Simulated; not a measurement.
`C[Si]([SiH3])(Cl)Cl` + `B[SiH2]N` → `B[SiH2]N[SiH3]` + `C[SiH](Cl)Cl` at 600 K and 1 bar (cleavage of the Si–Si bond).

Calculated with an electronic-structure code (gas phase, PBE0-D4/def2-TZVP geometries, no zero-point term in ΔE). CBS: MP2 limit from def2 TZ/QZ plus the TZ coupled-cluster correction, frozen cores. Each species was taken in one conformer, which may not be the lowest.

```json
{"species": "`C[Si]([SiH3])(Cl)Cl`", "CCSD(T)/CBS energy (Eh)": "-1539.49431", "H − E (kJ/mol)": "245.9", "S (J/(mol·K))": "499.8"}
{"species": "`B[SiH2]N`", "CCSD(T)/CBS energy (Eh)": "-372.16627", "H − E (kJ/mol)": "216.6", "S (J/(mol·K))": "383.8"}
{"species": "`B[SiH2]N[SiH3]`", "CCSD(T)/CBS energy (Eh)": "-662.46710", "H − E (kJ/mol)": "276.0", "S (J/(mol·K))": "475.6"}
{"species": "`C[SiH](Cl)Cl`", "CCSD(T)/CBS energy (Eh)": "-1249.21450", "H − E (kJ/mol)": "180.0", "S (J/(mol·K))": "404.3"}
```

H − E and S are ideal-gas, rigid-rotor, harmonic terms from PBE0-D4/def2-TZVP, for one conformer and one mirror image of each species. 1 Eh = 2625.50 kJ/mol, R = 8.31446 J/(mol·K).

Problem. By hand: ΔE, ΔH, ΔS and ΔG.

Solution. ΔE = (-662.46710) + (-1249.21450) − (-1539.49431) − (-372.16627) = -0.02102 Eh = -55.2 kJ/mol. Δ(H − E) = 276.0 + 180.0 − 245.9 − 216.6 = -6.5, so ΔH = -61.7 kJ/mol. ΔS = 475.6 + 404.3 − 499.8 − 383.8 = -3.7 J/(mol·K). ΔG = -61.7 − 600 × (-3.7)/1000 = -59.5 kJ/mol.

Problem. By hand: the equilibrium constant, and the temperature at which ΔG would vanish if ΔH and ΔS stayed fixed.

Solution. log₁₀ K = −ΔG/(RT ln 10) = 5.2. ΔG = 0 at ΔH/ΔS = 16676 K, far beyond where these terms or the molecules hold.

The number of gas molecules stays the same, so ΔS is small and ΔH decides. A doubt of 5 kJ/mol in ΔE shifts log₁₀ K by 0.4 here. Other conformers and mirror images would add mixing entropy, several J/(mol·K) or more a flexible species. Modes under 60 cm⁻¹, often nearly free rotors, make the harmonic entropy too high. These are equilibria of isolated gas molecules and say nothing of rates. Largest T1 diagnostic: 0.011 (customary marks: 0.02 for closed shells, 0.045 for open ones).

Wall-clock times of runs on species here (8 to 12 atoms): PBE0-D4/def2-TZVP relaxation (4 runs), 21 to 44 s each; PBE0-D4/def2-TZVP vibrational analysis (4 runs), 73 s to 3.2 min each. They ran on 2 to 4 threads of Arm Neoverse V1 (where recorded). Some hosts were shared, so the times are rough. The program was a development build.
